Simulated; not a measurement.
One start relaxed at several levels (unnamed code in def2-TZVP with def2 ECPs; correlated levels with the program's default frozen cores; the program runs unrestricted): [ZrO]+, multiplicity 2.

```xyz
2

Zr    -0.0115    -0.0019    -1.1092
O      0.0115     0.0019     1.1092
```
Charge +1, spin multiplicity 2.

CCSD(T) started from a stationary point reached with PBE0/def2-TZVP with def2 ECPs. Bonds are judged by distance (1.2 times the sum of covalent radii, 1.32 for bridging hydrogen, 1.5 where pieces are held stiffly; atoms across a flat four-ring of two O, N, S or halogen bridges, and doubly bridged s-block atoms, are not joined).

The multiplicity alone is fixed; the levels may sit in different spatial states.

| level | first stationary point | lowering from it (kcal/mol) | final structure | point group | O–Zr bonds (Å) | lowest mode (cm⁻¹) | rough cost (core-s, shared machine) |
|---|---|---|---|---|---|---|---|
| PBE | minimum | 0.0 | same bonds | C∞v | 1.705 | 992 | 60 |
| r2SCAN | minimum | 0.0 | same bonds | C∞v | 1.695 | 1028 | 100 |
| B3LYP (VWN5) | minimum | 0.0 | same bonds | C∞v | 1.699 | 1022 | 50 |
| PBE0 | minimum | 0.0 | same bonds | C∞v | 1.684 | 1050 | 60 |
| CCSD(T) | minimum | 0.0 | same bonds | C∞v | ? | ? | 600 (from a pre-relaxed start) |

Estimate the withheld CCSD(T) entries.


- CCSD(T), O–Zr bonds (Å): 1.710
- CCSD(T), lowest mode (cm⁻¹): 999

No other multiplicity that converged ends lower. Spin–orbit coupling is left out, which matters for heavy atoms.
PBE, B3LYP (VWN5): At the end point <S²> = 0.75.
r2SCAN, PBE0: At the end point <S²> = 0.76.
CCSD(T): At the end point <S²> of the reference = 0.78.
CCSD(T): Frozen orbitals beyond the core potentials: 1.
